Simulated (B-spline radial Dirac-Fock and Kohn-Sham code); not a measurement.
**Conversion-electron coefficients: Rg, 2000 keV**

Z = 111 (roentgenium), transition energy 2000 keV. These are calculated numbers from a radial atomic solver; the model is a Dirac-Hartree-Slater potential of the neutral atom with a Latter tail (no hole, which puts coefficients of high multipoles low close above an edge), finite nucleus with surface currents. Subshells that would emit electrons below 1 keV are left out, and so is internal pair formation.

```
subshell  electron energy (keV)        E4        M1        M3        M4        M5
       K                1812.63    0.0234    0.0213    0.0681    0.0900     0.116
      L1                1962.00   0.00633   0.00449    0.0171    0.0251    0.0364
      L2                1962.91   0.00469  0.000976   0.00475   0.00828    0.0139
      L3                1973.30  0.000126  1.01e-05  0.000225  0.000782   0.00221
      M1                1989.82   0.00165   0.00111   0.00437   0.00656   0.00971
      M2                1990.28   0.00135  0.000272   0.00136   0.00240   0.00409
      M3                1992.79  3.97e-05  3.05e-06  7.29e-05  0.000258  0.000742
      M4                1993.54  1.28e-06  2.26e-08  1.54e-06  6.36e-06  2.06e-05
      M5                1993.98  2.48e-07  4.60e-08  1.03e-07  4.52e-07  2.27e-06
   total                           0.0389    0.0287    0.0983     0.137     0.190
```

**Question.** For a pure M1 transition, what fraction of decays emits a photon?

**Answer.** 1/(1 + α) = 0.972 with the total α = 0.0287; the total includes the outer subshells that are not listed, and pair formation is not counted.
